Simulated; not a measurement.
Ionisation ladder of neptunium, from Np I to Np V. Each ion is in the ground configuration listed by NIST, and IE = E(next ion) - E(this ion). All-electron calculation, Dirac Kohn-Sham, PBE, spin-unpolarised, spherical densities, finite nucleus; open shells are shared between the two j in proportion to 2j + 1; Fermi nuclear charge, rms radius 5.7436 fm. Program: a radial shooting solver on a logarithmic mesh with Libxc functionals.

species,configuration,E (hartree),"IE, Delta-SCF (eV)","IE, NIST (eV)",kind,error (eV)
Np I,[Rn] 5f4 6d1 7s2,-28859.9989,6.817,6.266,exp.,+0.552
Np II,[Rn] 5f4 6d1 7s1,-28859.7483,10.196,11.5,semi-emp.,-1.304
Np III,[Rn] 5f5,-28859.3736,20.364,19.7,semi-emp.,+0.664
Np IV,[Rn] 5f4,-28858.6253,33.916,33.8,semi-emp.,+0.116
Np V,[Rn] 5f3,-28857.3789,48.956,48,theory,+0.956

Reference values: NIST Atomic Spectra Database (exp. = measured, semi-emp. = semi-empirical, theory = theoretical value adopted there). The ionisation energy per charge of the ion left behind rises most, in proportion, at Np III ([Rn] 5f5), from 5.098 to 6.788 eV. Against the entries that are not theoretical the mean signed error is +0.3 % and the largest -11.3 %. Spin polarisation and multiplet splitting are left out, so open shells lie too high by an amount that depends on their filling. Sharing an open shell by 2j + 1 raises it above the true ground level by a part of the spin-orbit splitting, which enters the differences from NIST.

Beside tabulated values, note that spin-unpolarised runs miss the spin-polarisation part of the exchange energy of open shells.

Cost: 6 timed runs behind this took 0.15 to 3 s of wall time each (median 0.17 s), on one thread (processor not recorded).
